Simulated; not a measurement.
Program: an electronic-structure code. Geometries: PBE0-D4/def2-TZVP. ΔE: electronic, gas phase. CBS: MP2 limit from def2 TZ/QZ plus the TZ coupled-cluster correction, frozen cores. This one scheme is used for every species. Functionals use def2-TZVPP. B3LYP here is the variant with VWN-RPA as its local correlation; programs differ in this. For Se outer-core shells are correlated without core-valence functions, which leaves a few kJ/mol of doubt a bond. Scalar relativity is left out up to krypton. One conformer a species, not always the lowest.

Reaction (ligand exchange at the Si–N bond): `CC[SiH2]N` + H₂Se → `CC[SiH2][SeH]` + NH₃

CCSD(T)/CBS gives -23.9 kJ/mol.

Task: Another level gave -24.6 kJ/mol. Which?
A. HF/def2-TZVPP
B. PBE-D4/def2-TZVPP
C. PBE0/def2-TZVPP
D. B3LYP-D4/def2-TZVPP

Result: C. PBE0 -24.6, B3LYP-D4 -19.4, PBE-D4 -28.9, HF/def2-TZVPP -8.9 kJ/mol.

Largest T1 diagnostic among the species: 0.009.

In def2-TZVPP, CCSD(T) changes the Hartree–Fock value by −10.8 kJ/mol (the triples alone add −2.5 kJ/mol) and MP2 changes it by −14.9 kJ/mol. The D4 term adds −5.0 kJ/mol with B3LYP and −2.8 kJ/mol with PBE0; it sums over pairs of atoms, weighted by their polarisabilities, and B3LYP, whose exchange is more repulsive, gets the larger term.

CCSD(T)/CBS has its own doubt, a few kJ/mol and more with outer-core shells, so smaller differences from it don't rank the levels.

Wall times of runs on species here (3 to 13 atoms): PBE0-D4/def2-TZVPP single point (4 runs), 0.46 to 3.2 s each; B3LYP-D4/def2-TZVPP single point (4 runs), 0.81 to 4.9 s each; PBE0-D4/def2-TZVP vibrational analysis (3 runs), 4.5 s to 2.2 min each; CCSD(T)/def2-TZVPP single point (4 runs), 1.4 s to 3.2 min each. They ran on 2 to 4 threads of various AMD EPYC and Arm Neoverse processors. The hosts were shared, and the program was a development build.
